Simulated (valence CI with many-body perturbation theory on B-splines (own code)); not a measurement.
The numbers below are computed, except where a source is named.
Ladder of approximations for Db40+

Method: valence CI with perturbative core correlation (CI+MBPT): five valence electrons over a frozen Dirac-Fock core [Kr] 4d10 4f14, a basis of 9 s, 9 p, 8 d, 6 f, 3 g, 1 h functions for each j, with the one-electron correlation potential Σ1 (screened to all orders), the two-electron term Σ2, the three-electron term Σ3, Breit, model QED; selected single and double excitations, second order for the rest (own B-spline code, finite nucleus).

The last digits are not significant, and no measured levels were compared; by estimate large intervals hold to a few tenths of a per cent, small ones and those within an open d or f shell to about a per cent. The list stops below the first excitations out of the core. The start configuration was taken from a lighter ion of the sequence.

Each rung adds one term. CI alone is the Dirac-Coulomb CI over the frozen core; QED comes last and gives the full result, which names the levels. Energies are above (5s^2 5p1/2^2 5p3/2) J=3/2 on the same rung, in cm⁻¹.

Levels are named by their leading jj configuration (3d3/2^4 stands for four electrons in 3d with j = 3/2), which in mixed levels can hold well under half, so a name can repeat and another be missing.

| Level | CI alone | Σ1 | Σ2 | Σ3 | Breit | QED | Full |
| --- | --- | --- | --- | --- | --- | --- | --- |
| (5s^2 5p1/2^2 5d3/2) J=3/2 | 1182980 | +1764 | +331 | +105 | -1792 | -2978 | 1180410 |
| (5s^2 5p1/2 5p3/2^2) J=3/2 | 1344270 | +7538 | +6675 | +435 | -14768 | +227 | 1344380 |
| (5s^2 5p1/2 5p3/2^2) J=5/2 | 1378170 | +7545 | +5807 | +249 | -14979 | +220 | 1377010 |
| (5s^2 5p1/2 5p3/2^2) J=1/2 | 1423370 | +7574 | +4356 | +92 | -14661 | +223 | 1420950 |
| (5s^2 5p1/2^2 5d5/2) J=5/2 | 1473490 | +3344 | -3944 | +220 | -5274 | -2479 | 1465350 |
| (5s 5p1/2^2 5p3/2^2) J=5/2 | 2123000 | +7177 | +7001 | +559 | -6257 | -10290 | 2121190 |
| (5s 5p1/2^2 5p3/2^2) J=1/2 | 2222580 | +7281 | +2245 | +233 | -6182 | -10206 | 2215950 |
| (5s 5p1/2^2 5p3/2^2) J=3/2 | 2233950 | +7329 | -1440 | +247 | -6627 | -10031 | 2223430 |

The middle columns are the shifts that each term adds.

Problem. How does the ionisation energy move along the ladder, and which term matters most?

Solution. CI alone 1517.6, + Σ1 1520.0, + Σ2 1521.1, + Σ3 1520.9, + Breit 1519.6, + QED 1519.3 eV. The largest step is Σ1, 2.4 eV.

The calculation behind this needed 4.2 min of wall time on one thread of Arm Neoverse N1. The host was shared with other jobs.
